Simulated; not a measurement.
Program: an electronic-structure code. Geometries: PBE0-D4/def2-TZVP. ΔE: electronic, gas phase. CBS: MP2 limit from def2 TZ/QZ plus the TZ coupled-cluster correction, frozen cores. Each species was taken in one conformer, which may not be the lowest.

Consider the ligand exchange at a B–C bond: `BCO[SiH2][SiH3]` + `FC1N[SiH2]1` → `BN1[SiH2]C1F` + `CO[SiH2][SiH3]`.

```tsv
species	CCSD(T)/CBS(def2) energy (Eh)
`BCO[SiH2][SiH3]`	-721.57946
`FC1N[SiH2]1`	-483.98117
`BN1[SiH2]C1F`	-509.40319
`CO[SiH2][SiH3]`	-696.20864
```

(1) Work out ΔE.

Largest T1 diagnostic among the species: 0.014.

## Answers

(1) ΔE = (-509.40319) + (-696.20864) − (-721.57946) − (-483.98117) = -0.05120 Eh = -32.1 kcal/mol.

Wall times of runs on species here: PBE0-D4/def2-TZVP vibrational analysis (3 runs), 98 s to 3.8 min each. They ran on 2 to 4 threads of Arm Neoverse V1 or Arm Neoverse V2 (where recorded). Some shared hosts; development build.
